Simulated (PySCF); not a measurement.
Vertical excitations of a molecule C4H4N2 from TDDFT-PBE/def2-SVPD (PySCF), as energy in eV (oscillator strength): 2.93 (0.000), 3.58 (0.001), 4.29 (0.006), 5.09 (0.363), 6.32 (0.000), 6.53 (0.004), 6.69 (0.001), 7.02 (0.020), 7.02 (0.000), 7.28 (0.001). Lowest triplet (TDA): 2.63 eV. Geometry: B3LYP-D3(BJ)/def2-SVP. Other conformers were not sampled.

Question: Identify the compound among the candidates.
A. C=C/N=C\C#N
B. C=C1N=CC=N1
C. N#CCCC#N
D. N#CC=C=CN

Answer: B, C=C1N=CC=N1
